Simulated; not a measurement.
Values are calculated unless marked as measured or tabulated.
Zr+, 39 electrons, occupied as [Kr] 4d2 5s1. Code: a radial shooting solver on a logarithmic mesh with Libxc functionals. Model: scalar-relativistic Kohn-Sham, LDA (Slater exchange, Perdew-Zunger correlation), spin-polarised, spherical densities, point nucleus; open shells are filled with parallel spins first (spin-orbit coupling, left out, can overturn this in heavy ions).

Unscreened Slater integrals over Kohn-Sham orbitals (cm^-1). They are taken over the spin-up orbitals.

\begin{tabular}{lr}
integral & value \\ \hline
F0(5s,5s) & 59057 \\
F0(5s,4d) & 68574 \\
G2(5s,4d) & 18451 \\
F0(5s,4p) & 73794 \\
G1(5s,4p) & 5638.5 \\
F0(5s,4s) & 74753 \\
G0(5s,4s) & 3506.6 \\
F0(4d,4d) & 93444 \\
F2(4d,4d) & 45777 \\
F4(4d,4d) & 29431 \\
F0(4d,4p) & 111260 \\
F2(4d,4p) & 51005 \\
G1(4d,4p) & 61346 \\
G3(4d,4p) & 36935 \\
F0(4d,4s) & 114930 \\
G2(4d,4s) & 41573 \\
F0(4p,4p) & 144260 \\
F2(4p,4p) & 75538 \\
F0(4p,4s) & 152570 \\
G1(4p,4s) & 102750 \\
F0(4s,4s) & 162670 \\
\end{tabular}

Derived for the open shells (J is the average intra-shell exchange parameter used in DFT+U). 4d: Racah B = F2/49 - 5 F4/441 = 600.5 cm^-1, C = 35 F4/441 = 2336 cm^-1, C/B = 3.89, F4/F2 = 0.643, J = (F2 + F4)/14 = 5372 cm^-1.

Cost: the run behind this took 0.48 s on one thread (processor not recorded).
